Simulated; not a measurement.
Minus the highest occupied eigenvalue as an estimate of the ionisation energy, Pa40+ to Pa59+. The LB94 potential has the -1/r tail that LDA and GGA lack but no energy functional. All-electron calculation, Dirac Kohn-Sham, LB94 model potential, spin-unpolarised, spherical densities, finite nucleus; open shells fill j = l - 1/2 first; Fermi nuclear charge, rms radius 5.6995 fm. Program: a radial shooting solver on a logarithmic mesh with Libxc functionals.

| species | configuration | HOMO | -e(HOMO) (eV) | <r> (bohr) | IE, NIST (eV) | kind |
|---|---|---|---|---|---|---|
| Pa40+ | [Kr] 4d10 4f5 | 4f5/2 | 1825.7 | 0.313 | 1830 | theory |
| Pa41+ | [Kr] 4d10 4f4 | 4f5/2 | 1897.9 | 0.310 | 1910 | theory |
| Pa42+ | [Kr] 4d10 4f3 | 4f5/2 | 1971.1 | 0.307 | 1980 | theory |
| Pa43+ | [Kr] 4d10 4f2 | 4f5/2 | 2045.3 | 0.304 | 2060 | theory |
| Pa44+ | [Kr] 4d10 4f1 | 4f5/2 | 2120.6 | 0.301 | 2130 | theory |
| Pa45+ | [Kr] 4d10 | 4d5/2 | 2478.6 | 0.328 | 2483 | theory |
| Pa46+ | [Kr] 4d9 | 4d5/2 | 2548.9 | 0.326 | 2550 | theory |
| Pa47+ | [Kr] 4d8 | 4d5/2 | 2619.8 | 0.324 | 2620 | theory |
| Pa48+ | [Kr] 4d7 | 4d5/2 | 2691.4 | 0.322 | 2696 | theory |
| Pa49+ | [Kr] 4d6 | 4d5/2 | 2763.6 | 0.320 | 2766 | theory |
| Pa50+ | [Kr] 4d5 | 4d5/2 | 2836.4 | 0.318 | 2837 | theory |
| Pa51+ | [Kr] 4d4 | 4d3/2 | 2967.0 | 0.309 | 2968 | theory |
| Pa52+ | [Kr] 4d3 | 4d3/2 | 3042.6 | 0.307 | 3040 | theory |
| Pa53+ | [Kr] 4d2 | 4d3/2 | 3118.9 | 0.305 | 3119 | theory |
| Pa54+ | [Kr] 4d1 | 4d3/2 | 3195.8 | 0.303 | 3193 | theory |
| Pa55+ | [Kr] | 4p3/2 | 3493.3 | 0.316 | 3488 | theory |
| Pa56+ | [Ar] 3d10 4s2 4p5 | 4p3/2 | 3568.1 | 0.314 | 3558 | theory |
| Pa57+ | [Ar] 3d10 4s2 4p4 | 4p3/2 | 3643.4 | 0.313 | 3637 | theory |
| Pa58+ | [Ar] 3d10 4s2 4p3 | 4p3/2 | 3719.4 | 0.311 | 3709 | theory |
| Pa59+ | [Ar] 3d10 4s2 4p2 | 4p1/2 | 4100.4 | 0.286 | 4077 | theory |

Reference values: NIST Atomic Spectra Database (exp. = measured, semi-emp. = semi-empirical, theory = theoretical value adopted there). Spin polarisation and multiplet splitting are left out.

Beside tabulated values, note that spin-unpolarised runs miss the spin-polarisation part of the exchange energy of open shells.

Time and hardware: 20 timed runs behind this took 0.09 to 0.13 s of wall time each (median 0.11 s), on one thread (processor not recorded).
